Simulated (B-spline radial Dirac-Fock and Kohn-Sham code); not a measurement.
Dipole and non-dipole photoemission parameters of Md 5d3/2

System: the Md atom in the configuration 1s2 2s2 2p6 3s2 3p6 3d10 4s2 4p6 4d10 4f14 5s2 5p6 5d10 5f13 6s2 6p6 7s2; threshold 159.1 eV (orbital energy of the model). The computed values come from a radial atomic solver: Dirac-Hartree-Slater photoionisation with a Latter tail; cross sections with all multipoles, angular parameters from the dipole term and its interference with E2.

Input file task.json (cfg lists n, l and occupation; rrms is the nuclear radius in fm):

```json
{"items": [{
  "Z": 101,
  "q": 0,
  "cfg": [[1, 0, 2], [2, 0, 2], [2, 1, 6], [3, 0, 2], [3, 1, 6], [3, 2, 10], [4, 0, 2], [4, 1, 6], [4, 2, 10], [4, 3, 14], [5, 0, 2], [5, 1, 6], [5, 2, 10], [5, 3, 13], [6, 0, 2], [6, 1, 6], [7, 0, 2]],
  "A": 258,
  "rrms": 5.8921,
  "do": "xps",
  "hv": [54.0, 60, 80, 134.0, 137.0, 160.0, 253.0, 300, 309.0, 341.0, 362.0, 400, 420.0, 652.0, 1030.0, 1500.0, 1530.0, 2000, 2340.0, 2400.0, 2950.0, 3580.0, 3820.0, 4970.0, 5414.7, 7330.0, 8047.8, 8190.0, 8290.0, 12000]
}]}
```

Launch: `python xray2_run.py task.json out`

```tsv
hν (eV)	σ (kb)	β	γ	δ
253	263	1.524	-0.641	0.078
300	134	0.866	0.087	0.025
309	122	0.658	0.262	-0.008
341	98.2	-0.069	0.522	-0.084
362	91.3	-0.433	0.449	-0.086
400	87.0	-0.793	0.178	-0.039
420	86.8	-0.861	0.055	-0.007
652	89.1	-0.262	0.001	0.108
1030	67.6	0.454	0.239	0.044
1500	43.6	0.844	0.167	0.006
1530	42.4	0.860	0.160	0.005
2000	28.4	1.057	0.050	-0.001
2340	21.8	1.150	-0.004	0.002
2400	20.9	1.163	-0.011	0.002
2950	14.3	1.260	-0.045	0.011
3580	9.72	1.331	-0.032	0.023
3820	8.50	1.351	-0.016	0.027
4970	4.78	1.415	0.110	0.047
5414.7	3.93	1.430	0.173	0.053
7330	1.88	1.459	0.481	0.078
8047.8	1.48	1.461	0.601	0.086
8190	?	?	?	?
8290	1.37	1.461	0.641	0.088
12000	0.499	1.439	1.223	0.124
```

Q: Give the values at 8190 eV.

A: σ = 1.41 kb, β = 1.461, γ = 0.624, δ = 0.087.
